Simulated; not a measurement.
All-electron atom: Ts14+ in [Rn] 5f(5/2: 6, 7/2: 7) 6d(3/2: 4, 5/2: 0) (not the ground configuration). Method: Dirac Kohn-Sham, PBE, spin-unpolarised, spherical densities, finite nucleus; Fermi nuclear charge, rms radius 6.13 fm (estimated from 0.836 A^(1/3) + 0.57 fm); computed with a radial shooting solver on a logarithmic mesh with Libxc functionals.

X-ray form factor f0, the Fourier transform of the density (f0(0) = 103):

| sin(theta)/lambda (1/angstrom) | f0 (electrons) |
|---|---|
| 0.05 | 102.517 |
| 0.1 | 101.102 |
| 0.15 | 98.846 |
| 0.2 | 95.890 |
| 0.25 | 92.404 |
| 0.3 | 88.568 |
| 0.4 | 80.507 |
| 0.5 | 72.759 |
| 0.6 | 65.879 |
| 0.8 | 55.032 |
| 1 | 47.172 |
| 1.25 | 39.981 |
| 1.5 | 34.647 |
| 2 | 26.823 |

Time and hardware: the calculation behind this needed 0.25 s on one thread (processor not recorded).
